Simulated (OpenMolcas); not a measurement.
# Cm4+: effect of the metal basis and ligand basis

Cm4+ with 8 ligands (fluoride) in cubic eightfold coordination (Oh) at 2.26 Å. A charge of +0.5 e stands 2.4 Å behind each ligand.

```json
{
  "Program": "OpenMolcas 26.06",
  "Method": "CASSCF",
  "Spin-orbit coupling": "RASSI with atomic mean-field integrals over the reference wave functions"
}
```

Fixed: active space 6 electrons in 7 orbitals (5f), DKH2 Hamiltonian.

States (labels of O, the rotations of Oh). Energies in cm-1 above the lowest state or level, χT in cm3 K/mol.

```tsv
Run	Metal basis	Ligand basis	Ground state	First state of that spin	First gap with spin-orbit (degeneracies)	χT at 300 K	Cost
A	ANO-RCC-VDZP	ANO-RCC-VDZP	7A2	7T1 3335	2454 (1, 3)	0.223	roughly 2 core-minutes
B	ANO-RCC-VTZP	ANO-RCC-VTZP	7A2	7T1 3275	2389 (1, 3)	0.229	roughly 11 core-minutes
```

Costs are those of the RASSCF and RASSI steps.

High states are left out of the spin-orbit mixing, so the order of close 5f levels may be wrong. Without dynamic correlation the ligand-field splitting of an f shell can come out too small, at times by half. No measured value stands beside these numbers; the geometry is a model, was not optimised and need not be the one that this ion takes.

Hardware used for the timed runs behind this: one thread of Arm Neoverse V1 or Intel Xeon 6975P-C (Granite Rapids). The hosts were shared with other jobs.
